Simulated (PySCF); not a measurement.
# Structure revision by computed shifts

A compound C₇H₁₁N₂P gives the data below (simulated from a calculation) and was assigned the structure `Cc1cc(N(C)C)pcn1`.

13C{1H} NMR (computed): δ 200.9 (C), 186.9 (CH), 157.1 (CH), 127.3 (C), 45.8 (CH3, 2C), 21.5 (CH3).

1H NMR (400 MHz, computed): δ 10.30 (m, 1H), 8.95 (m, 1H), 2.94 (s, 6H), 2.44 (s, 3H).

Fast rotation and ring inversion assumed for equivalent nuclei, non-relativistic Hamiltonian, single conformer, gas phase. Structure optimised with GFN2-xTB; PBE0/pcSseg-1 with gauge-including orbitals; PySCF 2.14.0 with density-fitted response routines.

Scale: 1H and 13C vs TMS (reference shieldings calculated alike).

**Question.** Compare with the shifts computed for the proposed structure, pairing carbons in order of shift.

**Answer.** Numbering as in the mapped SMILES `[CH3:1][c:2]1[cH:3][c:4]([N:5]([CH3:6])[CH3:7])[p:8][cH:9][n:10]1` (H(Xn): hydrogen on atom n).

```tsv
atom	computed for proposal	given list	difference
C9	189.3	200.9	-11.6
C4	185.3	186.9	-1.6
C2	162.4	157.1	+5.3
C3	105.4	127.3	-21.9
C6	43.3	45.8	-2.5
C7	43.3	45.8	-2.5
C1	29.8	21.5	+8.3
```

The rms difference is 10.2 ppm and the largest -21.9 ppm at C3 (aromatic CH). The carbon types in order of shift don't match either: CH, C, C, CH, CH3, CH3, CH3 for the proposal against C, CH, CH, C, CH3, CH3, CH3 in the data. The proposal doesn't fit.

**Question.** Which isomer fits?

**Answer.** SMILES Cc1cncpc1N(C)C.

δC 200.9: aromatic carbon bearing nitrogen; the electronegative substituent deshields the carbon that carries it. δC 186.9, 157.1: aromatic CH next to a ring nitrogen; the adjacent pyridine-type nitrogen withdraws density from it. δC 127.3: substituted aromatic carbon. δH 10.30, 8.95: hydrogen on an aromatic CH next to a ring nitrogen; ring current plus the neighbouring ring nitrogen.

Other isomers checked: C=Cc1nn(C(C)C)cp1 (rms 16.8 ppm); C=Cc1pcnn1C(C)C (rms 16.8 ppm).

The data come from this structure; uniqueness wasn't tested.

Splittings by 31P in the carbon and heteronuclear signals aren't shown, as no couplings were computed. Shifts are as computed. Against solution values, carbons near 30 ppm lie about +3 ppm off and those near 130 ppm about +5 ppm. Of 1211 compounds with measured shifts, 218 miss one by over three times the rms of a fit or turn the order of signals round; such compounds aren't used in these exercises. Multiplicities follow the n + 1 count of equivalent neighbours, as no J values were calculated; m marks all less simple cases, F and P coupling included.

Run times: 4 timed runs behind this (PBE0/pcSseg-1 NMR shielding; inputs of 21 atoms) took 2.3 to 3.3 min of wall time each, on one thread (processor not recorded).
